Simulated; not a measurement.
The numbers below are computed, except where a source is named.
Neutral protactinium, configuration [Rn] 5f2 6d1 7s2.

Code: a radial shooting solver on a logarithmic mesh with Libxc functionals. Model: scalar-relativistic Kohn-Sham, BLYP, spin-polarised, spherical densities, finite nucleus; open shells are filled with parallel spins first (spin-orbit coupling, left out, can overturn this in heavy ions); Fermi nuclear charge, rms radius 5.6995 fm.

Energy parts (eV):
part                       energy
total                  -739927.91
kinetic                 865260.99
electron-nucleus      -1868641.67
Hartree                 276070.91
exchange-correlation    -12618.13

Orbitals (lengths in bohr, moments of r in powers of bohr; r(90%) holds 90 % of the orbital's charge):
orbital  occ.  eigenvalue (eV)  r(90%)       <r^4>
1s up       1        -112897.6  0.0257   2.077e-07
1s down     1        -112897.6  0.0257   2.077e-07
2s up       1        -21023.23  0.0910  0.00002860
2s down     1        -21023.22  0.0910  0.00002860
2p up       3        -17543.44  0.0885  0.00002573
2p down     3        -17543.43  0.0885  0.00002573
3s up       1        -5287.271   0.221    0.001010
3s down     1        -5287.119   0.221    0.001010
3p up       3        -4317.962   0.231    0.001194
3p down     3        -4317.804   0.231    0.001194
3d up       5        -3459.565   0.217   0.0009207
3d down     5        -3459.439   0.217   0.0009207
4s up       1        -1336.438   0.466     0.02056
4s down     1        -1336.328   0.466     0.02056
4p up       3        -1019.469   0.506     0.02842
4p down     3        -1019.375   0.506     0.02841
4d up       5        -694.6367   0.539     0.03594
4d down     5        -694.5349   0.539     0.03592
4f up       7        -348.5378   0.562     0.04257
4f down     7        -348.3819   0.562     0.04252
5s up       1        -294.1005   0.963      0.3799
5s down     1        -293.5561   0.962      0.3786
5p up       3        -196.8447    1.09      0.6278
5p down     3        -196.1183    1.09      0.6249
5d up       5         -93.1355    1.32       1.329
5d down     5         -92.1983    1.32       1.321
5f up       2          -2.5273    2.67       30.69
5f down     0          -1.4332    2.78       42.23
6s up       1         -45.8395    2.14       9.293
6s down     1         -44.6566    2.15       9.350
6p up       3         -22.5876    2.69       22.95
6p down     3         -21.4992    2.71       23.51
6d up       1          -2.4470    5.18       328.6
6d down     0          -1.8044    5.64       469.4
7s up       1          -4.1693    6.00       560.6
7s down     1          -3.7476    6.23       648.1

The highest occupied level is 6d up at -2.447 eV. The electron density at the nucleus is 6.301e+06 e/bohr^3 (large components only).

Timing: the calculation behind this took 0.35 s of wall time on one thread (processor not recorded).
